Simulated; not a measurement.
Input:

Input:
```yaml
crystal:
  periodic: [false, false, false]
  atoms:
    - {symbol: B, position_ang: [-0.77657967, 0.03230627, -0.00413419]}
    - {symbol: N, position_ang: [0.60979542, -0.02536793, 0.00324630]}
    - {symbol: H, position_ang: [-1.39837774, -0.98543134, -0.02544751]}
    - {symbol: H, position_ang: [-1.31189213, 1.09818051, 0.01101914]}
    - {symbol: H, position_ang: [1.19719081, 0.79223349, 0.02089926]}
    - {symbol: H, position_ang: [1.12740949, -0.88893853, -0.00852404]}
basis:
  gaussian:
    orbitals: def2-TZVPD
hamiltonian:
  xc: {name: BHLYP}
total_charge: 1
magnetization: {spin_polarized: true, initial_magnetization: 1}
```

**Question.** What final total energy does it print?

**Answer.** -81.61990 Eh (BHLYP/def2-TZVPD). The basis has 110 functions.
